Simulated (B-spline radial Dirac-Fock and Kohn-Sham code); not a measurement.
Core and valence levels of Fm⁸²⁺

System: Fm⁸²⁺, configuration [Ne] 3s2 3p6; nuclear rms radius 5.8852 fm (A = 257).

Method: Dirac-Fock (average of configuration) total-energy differences with a finite nucleus, the Breit interaction including its frequency dependence, and self-energy and vacuum-polarisation corrections. Computed with a radial atomic solver. Correlation energy is missing from these numbers. Energies are counted from the vacuum level.

All terms are in eV, carry their sign (relaxation lowers the binding energy) and add up to the binding energy; ⟨r⟩ is the mean radius of the orbital in the initial state.

```
subshell  −ε (Koopmans)  relaxation    Breit      QED  binding energy  ⟨r⟩ (bohr)
      1s       150686.4      -45.15  -647.13  -346.94        149647.2       0.012
      2s        35222.9      -10.01   -83.38   -62.01         35067.6       0.049
   2p1/2        34353.7      -14.01  -134.67    -8.12         34196.9       0.039
   2p3/2        28410.1       -9.36   -63.76    -9.21         28327.8       0.050
      3s        13816.4       -1.26   -20.35   -16.33         13778.4       0.123
   3p1/2        13462.9       -1.69   -33.10    -2.90         13425.2       0.114
   3p3/2        11871.0       -1.11   -15.66    -3.18         11851.0       0.131
```

For the deepest level, K (1s), the Breit terms make up -0.432 % of the binding energy, QED -0.232 % and orbital relaxation -0.030 %.

Going to the tabulated ground configuration of the next ion removes an electron from M3 (3p3/2), computed at 11851.0 eV. NIST lists 11850 ± 170 eV as the ionisation energy of this species (theoretical), -1.00 eV from the computed value, within the stated uncertainty.
